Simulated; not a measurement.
Computed with an electronic-structure code on PBE0-D4/def2-TZVP structures; ΔE is electronic, products minus reactants. CCSD(T)/CBS adds triple-zeta CCSD(T) − MP2 to the extrapolated MP2 energy (def2 sets, frozen cores). Functionals use def2-TZVPP. Elements past krypton have def2 core potentials. For Ge, Sb, Te outer-core shells are correlated without core-valence functions, which leaves a few kJ/mol of doubt a bond. Scalar relativity is left out up to krypton. Each species was taken in one conformer, which may not be the lowest.

Reaction (substitution at a C–Te bond): `C[Te][GeH3]` + `[CH3][SbH][SH]` → `C[S][SbH][CH3]` + `[GeH3][TeH]`

| level | ΔE (eV) |
| --- | --- |
| PBE0-D4 | 0.15 |
| ωB97X-V | 0.16 |
| r2SCAN | 0.16 |
| HF/def2-TZVPP | 0.16 |
| SCS-MP2/def2-TZVPP | 0.20 |
| MP2/def2-QZVPP | 0.22 |
| SCS-MP2/def2-QZVPP | 0.21 |
| MP2/CBS(def2) | 0.22 |

(1) What does CCSD(T)/CBS give? (Best estimate.)

Largest T1 diagnostic among the species: 0.012.

Results:

(1) The program gave: +0.21 eV. The listed levels differ from it by -0.06, -0.05, -0.05, -0.05, -0.01, 0.01, 0.00, 0.01 eV.

In def2-TZVPP, CCSD(T) changes the Hartree–Fock value by +0.04 eV (the triples alone add +0.00 eV) and MP2 changes it by +0.05 eV.

CCSD(T)/CBS has its own doubt, a few kJ/mol and more with outer-core shells, so smaller differences from it don't rank the levels.

Wall-clock times of runs on species here (6 to 11 atoms): PBE0-D4/def2-TZVPP single point (4 runs), 2.2 to 3.5 s each; CCSD(T)/def2-TZVPP single point (4 runs), 43 s to 2.5 min each. They ran on 2 to 4 threads of various AMD EPYC and Arm Neoverse processors (where recorded). Some hosts were shared with other jobs. The program was a development build.
